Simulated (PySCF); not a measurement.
A PySCF script (with the pyscf-properties extension) for the NMR shieldings of `[NH](CCCN(C)C)[GeH3]`, C5H16GeN2, on a GFN2-xTB geometry:

```python
import basis_set_exchange as bse
import numpy as np
from pyscf import gto, dft
from pyscf.prop import nmr

atoms = """
C    -2.292491    0.231126    1.087209
N    -1.299504    0.374773    0.044711
C    -1.792482    1.219540   -1.022002
C    -0.828294   -0.909265   -0.449226
C     0.202589   -1.536295    0.489766
C     1.423561   -0.625430    0.632575
N     2.147936   -0.519097   -0.619123
Ge    2.816825    1.027297   -1.244030
H    -1.886027   -0.360744    1.904282
H    -3.215186   -0.254723    0.728002
H    -2.549078    1.216766    1.473761
H    -2.674531    0.798230   -1.531566
H    -1.001981    1.367640   -1.756808
H    -2.066198    2.189588   -0.607627
H    -1.663423   -1.613316   -0.614058
H    -0.333368   -0.737002   -1.407566
H     0.509872   -2.500549    0.078732
H    -0.227722   -1.710672    1.476278
H     1.069881    0.372511    0.901108
H     2.065052   -0.995631    1.444108
H     2.637453   -1.373682   -0.841995
H     3.939571    1.643707   -0.440047
H     1.683067    1.998426   -1.269013
H     3.322742    0.716563   -2.616451
"""
names = dict.fromkeys(["C", "N", "Ge", "H"], "pcSseg-1")
basis = {el: gto.basis.parse(bse.get_basis(n, elements=[el], fmt="nwchem")) for el, n in names.items()}
mol = gto.M(atom=atoms, basis=basis, charge=0, verbose=0)
mf = dft.RKS(mol, xc="PBE0")
mf.grids.level = 2
mf.grids.alignment = dft.numint.BLKSIZE   # the property module wants whole blocks of grid points
mf.conv_tol = 1e-9
mf.kernel()

calc = nmr.RKS(mf)   # GIAO
C = mf.mo_coeff
Co = C[:, mf.mo_occ > 0]
resp = mf.gen_response(singlet=True, hermi=2)
def vind(x):   # induced exchange potential for any number of trial vectors
    d = np.einsum("pi,xij,qj->xpq", C, 2 * x.reshape(-1, C.shape[1], Co.shape[1]), Co, optimize=True)
    return np.einsum("xpq,pi,qj->xij", resp(d - d.transpose(0, 2, 1)), C, Co, optimize=True).ravel()
mo1, _ = nmr.rhf.solve_mo1(calc, with_cphf=vind)
sigma = calc.kernel(mo1)
for i, s in enumerate(sigma):   # ppm
    print("%2d %-2s %9.2f" % (i, mol.atom_pure_symbol(i), np.trace(s) / 3))
```

Problem. What are the results?

Solution. 
```
 0 C     142.97
 1 N     229.57
 2 C     136.85
 3 C     131.51
 4 C     151.09
 5 C     141.99
 6 N     254.87
 7 Ge   1467.70
 8 H      29.17
 9 H      30.23
10 H      29.49
11 H      29.66
12 H      29.13
13 H      29.28
14 H      29.91
15 H      28.52
16 H      30.76
17 H      30.15
18 H      28.43
19 H      28.64
20 H      32.69
21 H      26.99
22 H      27.44
23 H      27.41
```

These numbers come from an equivalent density-fitted implementation of the same equations, which agrees with the script to about 0.01 ppm for H and up to a few tenths of a ppm for heavy atoms, so last digits may differ.

Relativistic effects, spin–orbit coupling among them, are left out; they matter for Ge and for the light atoms bonded to it.

Size and cost of the density-fitted run: 240 basis functions, 2.2 min wall time on 1 thread of an Arm Neoverse N1, shared host; peak memory 1.1 GiB.
